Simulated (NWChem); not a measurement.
Program: NWChem. System: C2H7N2, charge 0, spin multiplicity 2, at a geometry optimised with UPBE/def2-SVP. The structure started from a generated list of species. Its SCF solution wasn't tested for a lower state. Level: UB3LYP/def2-TZVP, VWN1-RPA local correlation.

The NWChem input:

```
start mol
memory heap 200 mb stack 900 mb global 1100 mb
geometry units angstroms nocenter noautoz noautosym
  N      1.936968    -0.095738    -0.431662
  C      0.726623    -0.181502     0.328005
  C     -0.582767     0.208956    -0.377580
  N     -1.725841    -0.001923     0.506596
  H      1.680774    -0.318695    -1.418621
  H      0.845254     0.401677     1.273301
  H      0.604289    -1.242781     0.681312
  H     -0.703941    -0.447034    -1.268944
  H     -0.468839     1.252349    -0.773528
  H     -1.698047     0.681193     1.275931
  H     -2.600514     0.192191     0.003457
end
basis spherical
  * library def2-tzvp
end
dft
  xc b3lyp
  odft
  mult 2
  semidirect memsize 60000000 filesize 0
  iterations 100
end
task dft energy
```

Part of the output:

```
             Northwest Computational Chemistry Package (NWChem) 7.3.0
             --------------------------------------------------------

                                NWChem Input Module
                                -------------------

 Scaling coordinates for geometry "geometry" by  1.889725989
 (inverse scale =  0.529177249)

                             Geometry "geometry" -> ""
                             -------------------------

 Output coordinates in angstroms (scale by  1.889725989 to convert to a.u.)

  No.       Tag          Charge          X              Y              Z
 ---- ---------------- ---------- -------------- -------------- --------------
    1 N                    7.0000     1.93696800    -0.09573800    -0.43166200
    2 C                    6.0000     0.72662300    -0.18150200     0.32800500
    3 C                    6.0000    -0.58276700     0.20895600    -0.37758000
    4 N                    7.0000    -1.72584100    -0.00192300     0.50659600
    5 H                    1.0000     1.68077400    -0.31869500    -1.41862100
    6 H                    1.0000     0.84525400     0.40167700     1.27330100
    7 H                    1.0000     0.60428900    -1.24278100     0.68131200
    8 H                    1.0000    -0.70394100    -0.44703400    -1.26894400
    9 H                    1.0000    -0.46883900     1.25234900    -0.77352800
   10 H                    1.0000    -1.69804700     0.68119300     1.27593100
   11 H                    1.0000    -2.60051400     0.19219100     0.00345700

 Effective nuclear repulsion energy (a.u.)     123.0725880220

            Nuclear Dipole moment (a.u.)
            ----------------------------
        X                 Y               Z
 ---------------- ---------------- ----------------
     0.0000018897    -0.0000056692    -0.0000075589


 Summary of "ao basis" -> "" (spherical)
 ------------------------------------------------------------------------------
       Tag                 Description            Shells   Functions and Types
 ---------------- ------------------------------  ------  ---------------------
[...]
   alpha     91     92     93     94     95     96     97     98     99    100
    beta     91     92     93     94     95     96     97     98     99    100
 overlap   0.931  0.926  0.997  0.996  0.998  0.984  0.985  0.977  0.963  0.981

   alpha    101    102    103    104    105    106    107    108    109    110
    beta    101    102    103    104    105    106    107    108    109    110
 overlap   0.989  0.999  0.977  0.962  0.993  0.982  0.992  0.992  1.000  0.999

   alpha    111    112    113    114    115    116    117    118    119    120
    beta    111    112    113    114    115    116    117    118    119    120
 overlap   1.000  0.999  0.999  0.998  0.999  0.997  0.996  0.994  0.992  0.996

   alpha    121    122    123    124    125    126    127    128    129    130
    beta    121    122    123    124    125    126    127    128    129    130
 overlap   0.996  0.988  0.992  0.995  1.000  0.999  0.996  1.000  0.997  0.992

   alpha    131    132    133    134    135    136    137    138    139    140
    beta    131    132    133    134    135    136    137    138    139    140
 overlap   0.997  0.993  0.998  0.994  0.986  0.958  0.960  0.979  0.965  0.949

   alpha    141    142    143    144    145    146    147    148    149    150
    beta    141    142    143    144    145    146    147    148    150    149
 overlap   0.993  0.998  0.952  0.900  0.914  0.977  0.754  0.808  0.698  0.867

   alpha    151    152    153    154    155    156    157    158    159    160
    beta    151    152    153    154    155    156    157    158    159    160
 overlap   0.961  0.997  0.987  0.979  0.955  0.977  0.994  0.995  0.997  1.000

   alpha    161    162    163    164    165    166
    beta    161    162    163    164    165    166
 overlap   1.000  1.000  1.000  1.000  1.000  1.000

     --------------------------

------------------------------------------------------------
EAF file 0: "./mol.aoints.0" size=524288 bytes
------------------------------------------------------------
               write      read    awrite     aread      wait
               -----      ----    ------     -----      ----
     calls:        1         7         0         0         0
   data(b): 5.24e+05  3.67e+06  0.00e+00  0.00e+00
   time(s): 0.00e+00  0.00e+00  0.00e+00  0.00e+00  0.00e+00
rate(mb/s): 0.00e+00  0.00e+00
------------------------------------------------------------

     Expectation value of S2:
     --------------------------
      <S2> =      0.7540 (Exact =     0.7500)

 center of mass
 --------------
 x =   0.07433860 y =  -0.01648271 z =   0.00721633

 moments of inertia (a.u.)
 ------------------
          79.821312540642          30.255780375647          72.456006511394
          30.255780375647         486.178506494653           1.801161610457
          72.456006511394           1.801161610457         443.151069410989

     Multipole analysis of the density
     ---------------------------------

     L   x y z        total         alpha         beta         nuclear
     -   - - -        -----         -----         ----         -------
     0   0 0 0     -0.000000    -17.000000    -16.000000     33.000000

     1   1 0 0     -0.859976     -2.087121      1.227143      0.000002
     1   0 1 0      0.328810      0.315917      0.012898     -0.000006
     1   0 0 1     -0.286549      0.168699     -0.455241     -0.000008

     2   2 0 0    -23.353708   -136.801041   -124.329113    237.776446
     2   1 1 0     -2.410877      9.319980      8.527389    -20.258246
     2   1 0 1      0.252174     21.178983     18.493251    -39.420060
     2   0 2 0    -19.703543    -19.053906    -17.078011     16.428374
     2   0 1 1      1.615045      0.919326      0.563325      0.132394
     2   0 0 2    -17.907776    -32.029285    -30.646310     44.767820

 Task  times  cpu:       48.6s     wall:       48.6s

 Total times  cpu:       48.7s     wall:       48.7s
```
